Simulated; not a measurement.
Species: Pa4+. Configuration: [Xe] 4f14 5d10 5f1 6s1.5 6p6 6d0.5 (fractional occupations, a model configuration). Method: Dirac Kohn-Sham, BP86, spin-unpolarised, spherical densities, point nucleus; open shells fill j = l - 1/2 first; computed with a radial shooting solver on a logarithmic mesh with Libxc functionals.

Normalised radial functions P(r) = r R(r) (large component), r in bohr:

```
   r/bohr * 5d5/2, o 5f5/2, + 5f7/2 (the largest magnitude, 1.19, reaches the edge; | marks zero, & curves that meet)
0.0008721                             &
 0.001172                             &
 0.001589                             &
 0.002154                             &
 0.002919                             &
 0.003956                             &
 0.005318                             &
 0.007208                             &
 0.009768                             &
  0.01324                             &
   0.0178                             &*
  0.02412                             & *
  0.03269                             &  *
  0.04431                             &     *
  0.06005                             |&       *
  0.08073                             | &        *
   0.1094                             |   &    *
   0.1483                             |  *   &
    0.201                     *       |        +o
   0.2702              *              |         &
   0.3662                   *         |    o+
   0.4963                         o+  |       *
   0.6726               o+            |                       *
   0.9115         &                   |                          *
    1.226         &                   |                 *
    1.661             &               |      *
    2.251                   +o        | *
    3.051                         &   *
    4.102                            &*
    5.559                             &
    7.534                             &
```

5d5/2: eigenvalue -129.15 eV, 2 radial nodes at r = 0.161, 0.441 bohr, <r> = 0.914 bohr, 90 % of the charge inside 1.33 bohr. 5f5/2: eigenvalue -39.843 eV, 1 radial node at r = 0.446 bohr, <r> = 1.36 bohr, 90 % of the charge inside 2.13 bohr. 5f7/2 (empty): eigenvalue -38.969 eV, 1 radial node at r = 0.452 bohr, <r> = 1.38 bohr, 90 % of the charge inside 2.17 bohr.

Cost: the calculation behind this took 0.24 s (wall time) on one thread (processor not recorded).
